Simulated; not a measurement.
Reactions of C₂H₅BS, SMILES `CBC=S`.

Isolated molecules relaxed with PBE0-D4/def2-TZVP; ΔE leaves out vibrations. CCSD(T)/CBS is the MP2 limit (def2-TZVPP, def2-QZVPP) plus CCSD(T) − MP2 in def2-TZVPP, frozen cores. This one scheme is used for every species. def2 core potentials past Kr. For In outer-core shells are correlated without core-valence functions, which leaves a few kJ/mol of doubt a bond. Each species was taken in one conformer, which may not be the lowest.

**Question.** Order these by ΔE at CCSD(T)/CBS, lowest first. (Best estimate.)
A. `CBC=S` + H₂O → `OBC=S` + CH₄
B. `CBC=S` + `C=C(O)O` → `C=C(O)OC=S` + `BC`
C. `CBC=S` + CH₃NH₂ → `CNBC=S` + CH₄
D. `CBC=S` + `C=C[SiH3]` → `C=C([SiH3])BC` + `C=S`
E. `CBC=S` → `CB1CS1`
F. `CBC=S` + `[NH2][InH2]` → `S=C[NH][InH2]` + `BC`
G. `CBC=S` + H₂ → `BC` + `C=S`
H. `CBC=S` + `NBN` → `CBNBN` + `C=S`

**Answer.** C (-1.52 eV), A (-1.38 eV), E (-1.18 eV), H (-1.07 eV), F (-0.16 eV), D (-0.03 eV), G (+0.08 eV), B (+0.66 eV).

Largest T1 diagnostic: 0.019, for `CBC=S`.

Wall times of runs on species here: PBE0-D4/def2-TZVP vibrational analysis (15 runs), 0.15 s to 1.7 min each. They ran on 2 to 4 threads of various AMD EPYC and Arm Neoverse processors (where recorded). Some shared hosts; development build.
